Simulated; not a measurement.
One elementary step

Start structure (GeSiH4F2, closed shell), relaxed at PBE0-D4/def2-TZVP:

```
8
angstrom
Ge -0.9325 0.0233 0.7664
Si 0.9279 -0.0558 -0.7115
H 2.0461 -0.9324 -0.2936
F 1.5193 1.4109 -0.8989
F 0.4460 -0.5528 -2.1457
H -1.5213 -1.3862 0.9268
H -2.0113 0.9644 0.2138
H -0.4743 0.5285 2.1426
```

The step: GeSiH₄F₂ ([F][SiH]([F])[GeH3]) → GeH₄ + SiF₂; bonds formed: Ge1–H3; bonds broken: Ge1–Si2, Si2–H3. Computed with an electronic-structure code (basis: def2-TZVPP and def2-QZVPP); correlated methods freeze the cores. Filled d shells of the heavier atoms are correlated. The def2 sets are not built for correlating such inner shells, so the correlated values are less sure here. Extrapolation: Hartree–Fock as exp(−7.88 √X), correlation as X^−2.97. Energies below are by CCSD(T) at an estimated basis limit (MP2 extrapolated from triple and quadruple zeta, plus CCSD(T) − MP2 in triple zeta).

Task: What are the electronic barrier and the energy of the step, from the start structure to the end structure? (An estimate is asked for; the value comes from the calculation.)

Result: The calculation gives: Barrier 2.882 eV; step energy 1.479 eV (uphill); reverse barrier, their difference, 1.404 eV. Barrier and step energy count from the start structure, the reverse barrier from the end structure.

The saddle point: One imaginary mode of 575i cm⁻¹.
```tsv
pair	start (Å)	saddle (Å)	end (Å)
Ge1–H3	3.30	1.84	1.56
Ge1–Si2	2.38	2.44	3.60
Si2–H3	1.48	1.74	2.35
```

Zero-point energy (harmonic, PBE0-D4): ZPE is 1.037 eV at the start and 0.977 eV at the saddle, so the barrier goes from 2.882 to 2.823 eV.

The T1 diagnostic stays at or below 0.014. The restricted Hartree–Fock reference is unstable towards an unrestricted one at one or more of these structures.

Losses and insertions of silylenes and their heavier kin drive the gas-phase chemistry of silicon and germanium vapour deposition.

Labels in which every atom is bracketed show which atoms are joined, not bond orders.

For scale, one of the runs: CCSD(T)/def2-TZVPP, 208 basis functions, launched by `dft run in.yaml --threads 4 --pin off --events-out ev --progress --plain --max-ram 9574MiB`. Hardware: 4 CPU threads of an Arm Neoverse V2, shared host. Wall time 87 s; peak host memory 2.9 GiB.
